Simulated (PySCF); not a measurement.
**Static response to an electric field**

Species: C₅H₃F₃S₂.
Structure used (GFN2-xTB), in Å, numbered top down from 1:
```
atom  x, y, z in Å
F1    -2.9756   -0.4146    0.3618
C2    -2.1281    0.6182    0.2598
F3    -2.3419    1.3972    1.3374
F4    -2.5343    1.3433   -0.7999
C5    -0.7210    0.1615    0.1451
C6    -0.2654   -1.1244    0.1363
C7     1.1327   -1.2052    0.0134
C8     1.7218    0.0249   -0.0699
S9     3.4358    0.3314   -0.2310
S10    0.5637    1.3127    0.0016
H11   -0.9132   -1.9783    0.2157
H12    1.6839   -2.1261   -0.0134
H13    3.3372    1.6597   -0.2531
```

Level: PBE0/def2-SVPD (PySCF), static field, nuclei fixed, core orbitals frozen in the response. The polarisability tensor in these axes (au):

```
x   134.98   2.27  -6.24
y     2.27  97.69  -0.99
z    -6.24  -0.99  66.41
```

Task: Give the principal values, the mean and the anisotropy Δα = √{½[(α1 − α2)² + (α2 − α3)² + (α1 − α3)²]}.

Result: Principal values 65.82, 97.57 and 135.69 au; mean 99.69 au = 14.77 Å³ = 16.44 × 10⁻⁴⁰ C²·m²/J; Δα = 60.59 au (61 % of the mean).

Task: What is the dipole moment, and where does it point?

Result: (2.42, -0.76, -0.20) D, 2.54 D in size, pointing from the negative to the positive side. Measured along this direction, the outermost atoms are F4, F3 and F1 at the negative end and S9 at the positive end.

Task: Rayleigh depolarisation ratio (linearly polarised light, static tensor)?

Result: ρ = 3Δα²/(45ᾱ² + 4Δα²) = 11011.7/(447234 + 14682.3) = 0.0238.

Task: Find the Langevin capture rate constant for H3O+ (19.018 u) meeting this molecule (183.963 u), k = 2.342 × 10⁻⁹ cm³/s × √(α in Å³ / reduced mass in u).

Result: The reduced mass is 17.24 u, so k = 2.17 × 10⁻⁹ cm³/s. The formula leaves out the permanent dipole, which adds to the capture rate.

Task: In TDDFT the mean static polarisability is Σ f/ω² over all singlet excitations (ω in hartree). How much of it do the 6 lowest give? Their energies (eV) and oscillator strengths: 4.51, 0.0003; 4.64, 0.2299; 5.64, 0.0051; 5.68, 0.0481; 5.79, 0.0003; 6.03, 0.0097.

Result: They add up to 9.33 au, 9.4 % of the 99.69 au; the largest single term is 7.89 au, from the state at 4.64 eV. Terms in order: 0.01, 7.89, 0.12, 1.11, 0.01, 0.20 au. Higher excitations give the rest. The strengths listed sum to 0.293.

Task: What molar refraction does this α imply?

Result: Lorentz–Lorenz: R = (4π/3)N_A α = 2.5225 cm³/(mol·Å³) × 14.77 Å³ = 37.3 cm³/mol, in the limit of long wavelengths.

Geometry: GFN2-xTB, one conformer, isolated molecule.

The run behind these numbers computed excited states as well. Hardware: one thread, Arm Neoverse N1 (aarch64), on a shared host. Cost: 98 s (grids of density and orbitals included), 1.0 GiB resident at most.
